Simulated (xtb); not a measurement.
xtb input (GFN2-xTB):

```bash
xtb mol.xyz --gfn 2 --ohess tight --chrg 0 --uhf 0
```
mol.xyz:
```
11

C     -1.95898991     0.43171463     0.06164217
C     -1.26144132    -0.74510434     0.19867690
O      0.04628630    -0.90129091    -0.06535017
C      0.98818590     0.09840921     0.10685533
C      2.21425439    -0.04770420    -0.36856412
F      0.70145567     1.27484644     0.72523425
H     -1.54015588     1.32862628    -0.38745836
H     -3.06116541     0.40917545     0.25488115
H     -1.74084773    -1.58740910     0.57971583
H      2.98441806     0.71840582    -0.26638992
H      2.57210233    -0.92768832    -0.87231644
```

End of the output:

```
   ------------------------------------------------------------------------
    298.15    0.736265E-02    0.864367E-01    0.375168E-01    0.489198E-01
   ------------------------------------------------------------------------

         :::::::::::::::::::::::::::::::::::::::::::::::::::::
         ::                  THERMODYNAMIC                  ::
         :::::::::::::::::::::::::::::::::::::::::::::::::::::
         :: total free energy         -19.804037054946 Eh   ::
         ::.................................................::
         :: total energy              -19.852956863356 Eh   ::
         :: zero point energy           0.079074000733 Eh   ::
         :: G(RRHO) w/o ZPVE           -0.030154192323 Eh   ::
         :: G(RRHO) contrib.            0.048919808410 Eh   ::
         :::::::::::::::::::::::::::::::::::::::::::::::::::::

optimized geometry written to: xtbopt.xyz

           -------------------------------------------------
          | TOTAL ENERGY              -19.852956863356 Eh   |
          | TOTAL ENTHALPY            -19.766520209238 Eh   |
          | TOTAL FREE ENERGY         -19.804037054946 Eh   |
          | GRADIENT NORM               0.000279723546 Eh/α |
          | HOMO-LUMO GAP               4.577619870919 eV   |
           -------------------------------------------------

------------------------------------------------------------------------
------------------------------------------------------------------------
 total:
 SCF:
 ANC optimizer:
 analytical hessian:
```
